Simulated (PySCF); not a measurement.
PySCF input:

```python
from pyscf import gto, scf, mp, cc as ccmod

mol = gto.M(
    atom='''
    Si    0.02140107    1.02022011    0.84664514
    H    -0.40794717    1.93007904   -0.32552620
    Si    0.00549076   -0.85528764   -0.60906971
    H     0.94334175   -0.85267924   -1.79613590
    H    -1.29793525   -1.23844494   -1.27462855
    H     0.38605502   -2.14800945    0.07023460
    ''',
    basis='cc-pvdz',
    charge=-1,
    spin=1,
    verbose=4,
)

mf = scf.UHF(mol)
mf.conv_tol = 1e-10
mf.max_cycle = 100
mf.kernel()
mo, _, stable, _ = mf.stability(return_status=True)
if not stable:
    mf.kernel(mf.make_rdm1(mo, mf.mo_occ))
mp2 = mp.MP2(mf, frozen=10).run()
cc = ccmod.CCSD(mf, frozen=10)
cc.max_cycle = 100
cc.kernel()
et = cc.ccsd_t()
print(f'E(CCSD(T)) = {cc.e_tot + et:.9f}')
```

Problem. Which total energy does the run end on?

Solution. -580.40058 Eh (CCSD(T)/cc-pVDZ).
